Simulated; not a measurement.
Reactions of CH$_{6}$F$_{2}$Si$_{2}$ (`F[SiH2]C[SiH2]F`).

Computed with an electronic-structure code on PBE0-D4/def2-TZVP structures; ΔE is electronic, products minus reactants. CCSD(T)/CBS is the MP2 limit (def2-TZVPP, def2-QZVPP) plus CCSD(T) − MP2 in def2-TZVPP, frozen cores. This one scheme is used for every species. Double bonds are as drawn, so ΔE can hold a change between cis and trans. def2 core potentials past Kr. For Ge, Se, Te outer-core shells are correlated without core-valence functions, which leaves a few kJ/mol of doubt a bond. Scalar relativity is left out up to krypton. Each species was taken in one conformer, which may not be the lowest.

**Question.** Order these by ΔE at CCSD(T)/CBS, lowest first. (Best estimate.)
A. `F[SiH2]C[SiH2]F` + H₂Te → `F[SiH2]C[TeH]` + `F[SiH3]`
B. `F[SiH2]C[SiH2]F` + `[CH3][GeH]([F])[Cl]` → `F[SiH2][GeH]([F])[Cl]` + `CC[SiH2]F`
C. `F[SiH2]C[SiH2]F` + `OC(O)O` → `F[SiH2]C[SiH3]` + `OC(O)(O)F`
D. `F[SiH2]C[SiH2]F` + `OC[SeH]` → `F[SiH2]OC[SeH]` + `C[SiH2]F`
E. `F[SiH2]C[SiH2]F` + `O[SiH](O)/C=C\[SiH2]F` → `F[SiH2]/C=C\[SiH2]F` + `O[SiH](O)C[SiH2]F`
F. `F[SiH2]C[SiH2]F` + `O[SiH2]S` → `O[SiH2]S[SiH2]F` + `C[SiH2]F`
G. `F[SiH2]C[SiH2]F` + `NC(N)=O` → `NC(=O)[SiH2]F` + `NC[SiH2]F`
H. `F[SiH2]C[SiH2]F` + H–F → `F[SiH2]F` + `C[SiH2]F`

**Answer.** H (-1.45 eV), D (-1.05 eV), F (-0.63 eV), E (-0.02 eV), A (+0.44 eV), B (+0.75 eV), G (+1.27 eV), C (+1.66 eV).

Largest T1 diagnostic: 0.015, for `NC(=O)[SiH2]F`.

Wall-clock times of runs on species here: PBE0-D4/def2-TZVP vibrational analysis (17 runs), 1.2 s to 3.2 min each. They ran on 2 to 4 threads of various AMD EPYC, Arm Neoverse and Intel Xeon processors (where recorded), plus one NVIDIA H100 GPU for one of the runs. Some shared hosts and GPUs; development build.
